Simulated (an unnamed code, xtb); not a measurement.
Isomers of C5H5BrN2 in order of energy

11 gas-phase structures of C5H5BrN2, from a drawn sample of its isomers (lower ones may exist). Each was relaxed with GFN2-xTB; where two conformers were screened, the lower at r2SCAN-D4/def2-SVP is listed:

A. `Cc1nnccc1Br`, a singlet
B. `Br/C=C/c1c[nH]cn1`, a singlet
C. `Br/C=C/c1ccn[nH]1`, a singlet
D. `C=Cn1nccc1Br`, a singlet
E. `C=Cc1nc(Br)c[nH]1`, a singlet
F. `Cc1cc(Br)cnn1`, a singlet
G. `Cc1ncncc1Br`, a singlet
H. `Cc1ccc(Br)nn1`, a singlet
I. `C=Cc1[nH]cnc1Br`, a singlet
J. `Cc1cnc(Br)cn1`, a singlet
K. `Cc1cnncc1Br`, a singlet

Make a reasoned guess at their ranking by r2SCAN-D4/def2-SVP single-point energy.

Calculated order at r2SCAN-D4/def2-SVP: G (0.0), J (14.1), B (41.8), I (47.5), E (47.6), C (95.9), A (98.5), H (101.0), F (101.8), K (102.1), D (126.6) kJ/mol. Less than 1 kcal/mol parts I and E; C and A; A and H; H and F; F and K, so the order within those pairs means little.

Energies above the lowest of each column, in kJ/mol; the last columns are at B3LYP/def2-SVP geometries and were run for some of them only (a dash: not run or not comparable):

```tsv
structure	GFN2-xTB	HF/STO-3G	r2SCAN-D4/def2-SVP	B3LYP/def2-SVP	CCSD(T)/def2-SVP + ΔMP2/def2-TZVPP
G	0.0	0.0	0.0	0.0	0.0
J	18.9	6.5	14.1	10.5	20.8
B	42.9	91.0	41.8	38.3	45.2
I	44.4	92.2	47.5	47.1	–
E	46.6	90.0	47.6	46.0	52.9
C	95.4	127.5	95.9	–	–
A	80.3	74.0	98.5	–	–
H	81.8	67.2	101.0	–	–
F	82.2	72.2	101.8	–	–
K	81.7	75.7	102.1	–	–
D	87.2	139.6	126.6	–	–
```

Every level run on G puts it lowest or level with the lowest. Some further structures that were screened fall inside this span and aren't listed. Flexible structures stand in one conformer each, not always the lowest. Frequencies (GFN2-xTB) were run for B, E, G, J alone. ΔMP2 is the change of the MP2 energy from the smaller to the larger basis.

Over these structures GFN2-xTB departs from r2SCAN-D4/def2-SVP by 11.7 kJ/mol on average once a common shift is removed. The r2SCAN-D4/def2-SVP energy: about 2.8 s on a shared host (unnamed code).

Hardware used for the timed runs behind this: 4 threads of Arm Neoverse V1. The machines were shared with other jobs. The unnamed code was a development build.
